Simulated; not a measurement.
A set of 12 reactions (ligand exchange), with CCSD(T)/CBS values in kJ/mol:

```tsv
reaction	ΔE
`[OH][Ga]([SH])[Cl]` + H–F → `[OH][Ga]([F])[Cl]` + H₂S	21.5
`[NH]=[Nb]([F])([Cl])[Cl]` + NH₃ → `[NH]=[Nb]([NH2])([F])[Cl]` + HCl	60.5
`[BH2][AlH][CH3]` + CH₃OH → `[BH2][AlH][O]C` + CH₄	-143.4
`OCBF` + HCl → `OCBCl` + H–F	40.8
`[BH2][GeH2][Cl]` + `OC(F)(F)F` → `FC(F)(F)[O][GeH2][Cl]` + BH₃	-37.4
`[BH2][GeH2][Cl]` + `O[SiH2]F` → `[BH2][GeH2][O][SiH2]F` + HCl	36.6
`BB[SiH2]C` + `[NH2][ZnH]` → `C[SiH2][NH][ZnH]` + `BB`	-74.1
`O[SiH2]CBS` + `CC(O)=S` → `CC(=S)O[SiH2]O` + `CBS`	-62.9
`[BH2][SnH2][SiH2][SiH3]` + `N=C=N` → `BN=C=N` + `[SiH3][SiH2][SnH3]`	-119.1
`C[SiH](Cl)[GeH3]` + CH₃OH → `CO[SiH](C)Cl` + GeH₄	-95.0
`N[SiH2]P` + PH₃ → `PP` + `N[SiH3]`	19.2
`[AlH2][S][SnH3]` + `CC(O)O` → `CC(O)[O][AlH2]` + `[SH][SnH3]`	-2.2
```

Program: an electronic-structure code. Geometries: PBE0-D4/def2-TZVP. ΔE: electronic, gas phase. CBS: MP2 limit from def2 TZ/QZ plus the TZ coupled-cluster correction, frozen cores. This one scheme is used for every species. DFT in def2-TZVPP. B3LYP here is the variant with VWN-RPA as its local correlation; programs differ in this. def2 core potentials past Kr. For Ga, Ge, Nb, Sn outer-core shells are correlated without core-valence functions, which leaves a few kJ/mol of doubt a bond. Scalar relativity is left out up to krypton. Each species was taken in one conformer, which may not be the lowest.

(1) Give the mean, mean absolute and largest difference (level minus CCSD(T)/CBS, kJ/mol) for: PBE-D4, r2SCAN-D4, ωB97X-V, ωB97M-V, B2PLYP, B3LYP, HF/def2-TZVPP, SCS-MP2/def2-TZVPP, CCSD/def2-TZVPP, MP2/def2-QZVPP, SCS-MP2/def2-QZVPP, HF/CBS(def2), MP2/CBS(def2), CCSD/CBS(def2). (Best estimate.)

The largest T1 diagnostic in the set is 0.020, for `[NH]=[Nb]([NH2])([F])[Cl]` (customary mark 0.02).

CCSD(T)/CBS is a level of theory with its own doubt, and the functionals carry their triple-zeta basis error, so these figures describe this set and don't rank the functionals.

Answers

(1) The calculation gave: 
```tsv
level	mean	mean absolute	largest
PBE-D4	6.1	8.4	23.7
r2SCAN-D4	0.3	4.6	-13.1
ωB97X-V	-1.7	4.2	-12.7
ωB97M-V	-1.6	4.0	-9.6
B2PLYP	-3.5	5.9	-14.5
B3LYP	-2.2	7.0	-19.9
HF/def2-TZVPP	-8.2	13.1	-22.1
SCS-MP2/def2-TZVPP	-5.3	6.8	-12.3
CCSD/def2-TZVPP	-2.6	4.1	-10.7
MP2/def2-QZVPP	-2.2	3.8	8.1
SCS-MP2/def2-QZVPP	-4.6	5.9	-10.9
HF/CBS(def2)	-9.4	14.4	-25.8
MP2/CBS(def2)	-1.0	4.1	8.5
CCSD/CBS(def2)	-0.7	1.4	3.4
```

Wall times of runs on species here (2 to 13 atoms): PBE-D4/def2-TZVPP single point (43 runs), 0.2 to 4.5 s each on 2 to 4 threads, plus one NVIDIA H100 GPU for 2 of the runs; wB97X-V/def2-TZVPP single point (43 runs), 0.4 to 14 s each on 2 to 4 threads, plus one NVIDIA H100 GPU for 2 of the runs; PBE0-D4/def2-TZVP relaxation (43 runs), 0.6 s to 1.8 min each on 2 to 4 threads, plus one NVIDIA H100 GPU for 2 of the runs; PBE0-D4/def2-TZVP vibrational analysis (37 runs), 1.2 s to 3.6 min each on 2 to 4 threads. They ran on various AMD EPYC, Arm Neoverse and Intel Xeon processors (where recorded). Some hosts and some GPUs were shared, and the program was a development build.
